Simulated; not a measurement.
Series W(CO)5L: r2SCAN-D4/def2-TZVP single points on relaxed structures, gas phase. Core potentials for W, no spin–orbit coupling. Singlets are spin-restricted. Sets without diffuse functions give affinities that are too small. Names give formal oxidation states. A dash marks a value that wasn't run or was left out as unsound. The structures are stationary points that may keep the symmetry of their start. Remarks come from the PBE and PBE0 runs and from stability tests at other levels; not every state was tested. A HOMO above zero means that the electron is unbound at that level and held by the basis, or that self-interaction error raises the level; the energy of removing that electron tells which. HOMO above LUMO (over both spins in singlets and doublets, within one spin in higher multiplets; at PBE or PBE0), or a gap under 0.15 eV within one spin, warns that the state may not be the lowest or that an electron is smeared out.

Q: Estimate the order by vertical EA (eV), lowest first.
A. W(C2H4)(CO)5 (C7H4O5W) (singlet)
B. W(CNMe)(CO)5 (C7H3NO5W) (singlet)
C. W(NCH)(CO)5 (C6HNO5W) (singlet)
D. W(C(OH)H)(CO)5 (C6H2O6W) (singlet)

A: B (0.15), A (0.41), C (0.46), D (1.00).

In full:

| species | atoms | state | geometry | HOMO (eV) | LUMO (eV) | gap (eV) | vertical IE (eV) | vertical EA (eV) | lowest of the spins relaxed | point group (within 0.1 Å) | remarks |
| --- | --- | --- | --- | --- | --- | --- | --- | --- | --- | --- | --- |
| W(NCH)(CO)5 (C6HNO5W) | 14 | singlet | r2SCAN-D4/def2-SVP | -5.75 | -2.60 | 3.15 | 7.98 | 0.46 | singlet, of singlet/triplet | – | gap within one spin near zero at PBE or PBE0 (+1 doublet), HOMO above zero (-1 doublet), gap within one spin near zero at PBE or PBE0 (-1 doublet) |
| W(C(OH)H)(CO)5 (C6H2O6W) | 15 | singlet | PBE0-D4/def2-SVP | -5.67 | -3.15 | 2.52 | 7.93 | 1.00 | singlet, of singlet/triplet | – | HOMO above zero (-1 doublet) |
| W(C2H4)(CO)5 (C7H4O5W) | 17 | singlet | r2SCAN-D4/def2-SVP | -5.91 | -2.54 | 3.37 | 8.20 | 0.41 | singlet, of singlet/triplet | C2v | HOMO above zero (-1 doublet), gap within one spin near zero at PBE or PBE0 (-1 doublet) |
| W(CNMe)(CO)5 (C7H3NO5W) | 17 | singlet | r2SCAN-D4/def2-SVP | -5.76 | -2.28 | 3.49 | 7.94 | 0.15 | singlet, of singlet/triplet | Cs | gap within one spin near zero at PBE or PBE0 (+1 doublet), HOMO above zero (-1 doublet), gap within one spin near zero at PBE or PBE0 (-1 doublet) |
| W(SMe2)(CO)5 (C7H6O5SW) | 20 | singlet | PBE-D4/def2-SVP | -5.69 | -2.75 | 2.95 | – | – | – | – | no other spin run, HOMO above zero (-1 doublet) |

The gap (eV) runs from 2.52 (W(C(OH)H)(CO)5) to 3.49 (W(CNMe)(CO)5). The vertical IE (eV) runs from 7.93 (W(C(OH)H)(CO)5) to 8.20 (W(C2H4)(CO)5). The vertical EA (eV) runs from 0.15 (W(CNMe)(CO)5) to 1.00 (W(C(OH)H)(CO)5).

Wall-clock times, where recorded: r2SCAN-D4/def2-SVP relaxation (3 runs, 14 to 17 atoms), 11 to 53 s each on 2 to 6 threads, plus one NVIDIA H100 GPU for one of the runs; PBE0-D4/def2-TZVP single point (5 runs, 14 to 20 atoms), 3.6 to 35 s each on 2 to 6 threads, plus one NVIDIA H100 GPU for one of the runs; r2SCAN-D4/def2-TZVP single point (17 runs, 14 to 20 atoms), 4.6 s to 3.1 min each on 2 to 6 threads, plus one NVIDIA H100 GPU for 4 of the runs; PBE-D4/def2-SVP relaxation (20 atoms), 36 s on 4 threads; PBE0-D4/def2-SVP relaxation (15 atoms), 44 s on 4 threads. They ran on 2 to 6 threads of various AMD EPYC, Arm Neoverse and Intel Xeon processors, plus one NVIDIA H100 GPU for 6 of the runs. Each time covers all that its run computed. The hosts and some GPUs were shared, and the program was a development build.
